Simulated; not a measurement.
Task: The mean radii <r> (bohr) of the occupied orbitals of an atom or ion are listed with their occupations. All-electron calculation, Dirac Kohn-Sham, PBE, spin-unpolarised, spherical densities, finite nucleus; Fermi nuclear charge, rms radius of each element as measured or else 0.836 A^(1/3) + 0.57 fm. Program: a radial shooting solver on a logarithmic mesh with Libxc functionals.

| orbital | occ. | <r> |
|---|---|---|
| 1s1/2 | 2 | 0.01323 |
| 2s1/2 | 2 | 0.05470 |
| 2p1/2 | 2 | 0.04413 |
| 2p3/2 | 4 | 0.05463 |
| 3s1/2 | 2 | 0.1425 |
| 3p1/2 | 2 | 0.1336 |
| 3p3/2 | 4 | 0.1525 |
| 3d3/2 | 4 | 0.1313 |
| 3d5/2 | 6 | 0.1369 |
| 4s1/2 | 2 | 0.3092 |
| 4p1/2 | 2 | 0.3070 |
| 4p3/2 | 4 | 0.3439 |
| 4d3/2 | 4 | 0.3398 |
| 4d5/2 | 6 | 0.3507 |
| 4f5/2 | 6 | 0.3379 |
| 4f7/2 | 8 | 0.3433 |
| 5s1/2 | 2 | 0.6402 |
| 5p1/2 | 2 | 0.6640 |
| 5p3/2 | 4 | 0.7432 |
| 5d3/2 | 4 | 0.8270 |
| 5d5/2 | 6 | 0.8548 |
| 6s1/2 | 2 | 1.405 |
| 6p1/2 | 2 | 1.558 |
| 6p3/2 | 4 | 1.779 |
| 5f5/2 | 5 | 1.285 |

Name the element and its charge. Open shells, if any, fill j = l - 1/2 first.

Result: Z = 94, plutonium, charge +3: Pu3+ in [Rn] 5f5. The 1s radius gives Z: for a bare nucleus <r> = (2 gamma + 1)/(2Z) with gamma = sqrt(1 - (Z/c)^2), 0.01306 bohr for Z = 94, and screening makes it slightly larger (0.01323 here). The occupations add up to 91, and the charge is Z minus that.

Time and hardware: the run behind this took 0.25 s of wall time on one thread (processor not recorded).
